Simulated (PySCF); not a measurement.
Job file and geometry (Å, from GFN2-xTB) of an NMR shielding run on `[Cl][Ga-](/[CH]=N\[H])([NH3+])[Cl]`, CH$_{5}$Cl$_{2}$GaN$_{2}$, GIAO PBE0/pcSseg-1 NMR shielding, non-relativistic, gas phase (PySCF); density fitting, a coarse starting grid and PySCF grid level 2 are the driver's defaults:

```
$ OMP_NUM_THREADS=1 python probes_run.py task.json out

{"job": {"kind": "nmr", "xc": "PBE0", "basis": "pcSseg-1"}, "charge": 0, "multiplicity": 1}
N      2.272413    -0.986414     0.606811
C      1.563274    -0.673600    -0.373732
Ga     0.228291     0.924486    -0.470085
N     -1.664734    -0.242671     0.223398
Cl    -0.588197     1.565368    -2.317533
Cl     0.262295     2.292470     1.152945
H      2.210095    -0.368260     1.419626
H      1.644829    -1.330312    -1.243217
H     -1.602857    -0.562449     1.187302
H     -2.433788     0.422624     0.158796
H     -1.886196    -1.038572    -0.370275
```

**Question.** What does the program print?

**Answer.** 
```
coarse grid: 47832 points
cycle   1  E = -2994.8754501397  dE = -1.438e-01  |g| = 1.079e+00  |ddm| = 3.143e+00
cycle   2  E = -2994.7357119797  dE =  1.397e-01  |g| = 1.415e+00  |ddm| = 1.594e+00
cycle   3  E = -2994.9961195338  dE = -2.604e-01  |g| = 2.080e-01  |ddm| = 1.107e+00
cycle   4  E = -2995.0042595832  dE = -8.140e-03  |g| = 9.950e-02  |ddm| = 1.919e-01
cycle   5  E = -2995.0061884596  dE = -1.929e-03  |g| = 1.406e-02  |ddm| = 6.089e-02
cycle   6  E = -2995.0062352027  dE = -4.674e-05  |g| = 2.602e-03  |ddm| = 1.910e-02
cycle   7  E = -2995.0062363743  dE = -1.172e-06  |g| = 8.842e-04  |ddm| = 2.576e-03
final grid: 96840 points
cycle   8  E = -2995.0062494145  dE =  8.439e-08  |g| = 1.200e-03  |ddm| = 1.755e-03
cycle   9  E = -2995.0062491178  dE =  2.968e-07  |g| = 1.692e-03  |ddm| = 2.012e-03
cycle  10  E = -2995.0062497149  dE = -5.971e-07  |g| = 8.480e-05  |ddm| = 1.193e-03
cycle  11  E = -2995.0062497166  dE = -1.663e-09  |g| = 2.215e-05  |ddm| = 6.927e-05
cycle  12  E = -2995.0062497167  dE = -9.823e-11  |g| = 4.169e-06  |ddm| = 1.550e-05
converged SCF energy = -2995.0062497167

GIAO shielding tensors (ppm)
atom      isotropic    diamagn.    paramagn.     s11        s22        s33       span
  0 N     -174.898     324.051    -498.949   -629.071   -129.357    233.733    862.804
  1 C       -5.952     257.749    -263.701   -120.568    -12.980    115.692    236.260
  2 Ga    1509.570    2638.886   -1129.316   1254.015   1552.517   1722.178    468.163
  3 N      226.634     316.318     -89.684    217.895    227.987    234.019     16.124
  4 Cl     962.441    1149.253    -186.812    868.492    971.848   1046.983    178.492
  5 Cl     994.168    1149.759    -155.591    872.177   1046.040   1064.286    192.110
  6 H       18.391      34.410     -16.019      3.520     23.265     28.387     24.867
  7 H       22.341      29.843      -7.502     16.964     21.177     28.882     11.918
  8 H       30.007      30.757      -0.751     23.607     26.396     40.018     16.411
  9 H       29.842      29.291       0.551     24.407     27.201     37.919     13.512
 10 H       29.838      30.388      -0.550     23.642     25.812     40.060     16.418
```

Relativistic effects, spin–orbit coupling among them, are left out; they matter for Ga and for the light atoms bonded to it.

Size and cost of the density-fitted run: 165 basis functions, 49 s wall time on 1 thread of an Arm Neoverse N1, shared host; peak memory 0.72 GiB.
